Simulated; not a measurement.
Ideal-gas functions of CHBClN, SMILES `N#CBCl` at 400 K and 1 bar, from a frequency run at PBE0-D4/def2-TZVP.

Molar mass 73.29 g/mol, point group Cs (symmetry number 1), electronic degeneracy 1, moments of inertia 13.977, 175.828, 189.804 u Å². Harmonic wavenumbers (cm⁻¹, unscaled): 172, 283, 466, 800, 811, 936, 1146, 2346, 2702.

Use S(trans) = R[1.5 ln M + 2.5 ln T − 1.1517]; rotational temperatures θ = 24.2544 K / I; S(rot) = R[ln(√π/σ · √(T³/θAθBθC)) + 1.5]; for each mode x = 1.438777 ν̃/T, S = R[x/(eˣ − 1) − ln(1 − e⁻ˣ)] and H = RT x/(eˣ − 1); 1 cm⁻¹ = 0.0119627 kJ/mol; R = 8.31446 J/(mol·K).

Task: By hand: the entropy, in J/(mol·K).

Result: Translation 168.5. Rotation: θ = 1.7353, 0.1379, 0.1278 K, giving 106.5. Vibration, mode by mode: 12.44, 8.52, 4.93, 1.91, 1.85, 1.29, 0.70, 0.02, 0.01, in all 31.7. Electronic 0.0. Sum 306.7 J/(mol·K).

Task: By hand: H − E and G − E in kJ/mol, counted from the electronic energy.

Result: Zero-point energy ½ × 9662 × 0.0119627 = 57.8; thermal vibration 7.4; translation, rotation and pV give 4 RT = 13.3. H − E = 78.5 kJ/mol, and G − E = 78.5 − 400 × 306.7/1000 = -44.2 kJ/mol.

Vibration gives 10 % of the entropy.

Wall times of runs on this molecule (5 atoms): PBE0-D4/def2-TZVP relaxation, 10 s; PBE0-D4/def2-TZVP vibrational analysis, 28 s. They ran on 2 threads (processor not recorded). The program was a development build.
